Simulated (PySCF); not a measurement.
## Unknowns

- geometry: GFN2-xTB
- shieldings: GIAO PBE0/pcSseg-1
- program: PySCF
- single conformer, one averaged value for each set of equivalent atoms, gas phase, non-relativistic Hamiltonian

Scale: TMS for ¹H, ¹³C (reference shieldings calculated alike). Splittings of carbon signals by F and P are missing where no couplings were computed. Where no couplings were computed, multiplicities follow the n + 1 count of equivalent neighbours, and m marks all less simple cases (inequivalent or close neighbours, rings, F or P nearby). Shifts are as computed. Against solution values, carbons near 30 ppm lie about +3 ppm off and those near 130 ppm about +5 ppm. Of 1211 compounds with measured shifts, 218 miss one by over three times the rms of a fit or turn the order of signals round; such compounds aren't used in these exercises.

Q: C2H9F3OSi4. ¹H NMR (300 MHz, computed): δ 4.74 (m, 1H), 3.84 (m, 3H), 3.71 (d, 3H), 3.62 (m, 1H), 3.51 (m, 1H). ¹³C{¹H} NMR (computed): δ 244.4 (C), 124.8 (C). Give a structure.

A: `InChI=1S/C2H9F3OSi4/c3-2(4,5)1(6)10(8)9-7/h10H,9H2,7-8H3/t10-/m1/s1`. Rings plus π bonds: 1 (no ring in the answer). 2 carbon signals for 2 carbons: no two carbons are equivalent. Carbon types of the structure: 2 × C, leaving 9 H on heteroatoms. δC 244.4: carbonyl carbon. δC 124.8: CF3 carbon; 3 electronegative neighbours deshield it. δH 4.74: hydrogen on a silicon bonded to C, 2 Si. δH 3.84, 3.71: hydrogen on a silicon bonded to Si.

The shifts were computed for this structure.

Q: C8H5F3N2. ¹H NMR (400 MHz, computed): δ 8.81 (m, 1H), 8.12 (d, 1H), 8.10 (m, 1H), 7.72 (m, 1H), 7.66 (m, 1H). ¹³C{¹H} NMR (computed): δ 149.5 (C), 143.9 (CH), 133.6 (C), 127.9 (CH), 126.0 (CH), 125.8 (CH), 123.5 (C), 115.5 (CH). Identify the compound.

A: `FC(F)(F)c1ccc2nccn2c1`. Rings plus π bonds: 6 (2 rings in the answer). 8 carbon signals for 8 carbons: no two carbons are equivalent. Carbon types of the structure: 3 × C, 5 × CH, which accounts for all hydrogens. δC 143.9, 127.9, 115.5: aromatic CH next to a ring nitrogen. δC 133.6: CF3 carbon; 3 electronegative neighbours deshield it. δC 126.0, 125.8: aromatic CH. δH 8.81, 8.10, 7.72: hydrogen on an aromatic CH next to a ring nitrogen.

The data come from this structure; uniqueness wasn't tested.

Timing: of two timed runs behind this (PBE0/pcSseg-1 NMR shielding; inputs of 18 to 19 atoms), the shorter took 88 s of wall time and the longer 1.9 min, on one thread of Arm Neoverse N1 or Intel Xeon Platinum 8259CL. The hosts were shared with other jobs, which can slow a run.
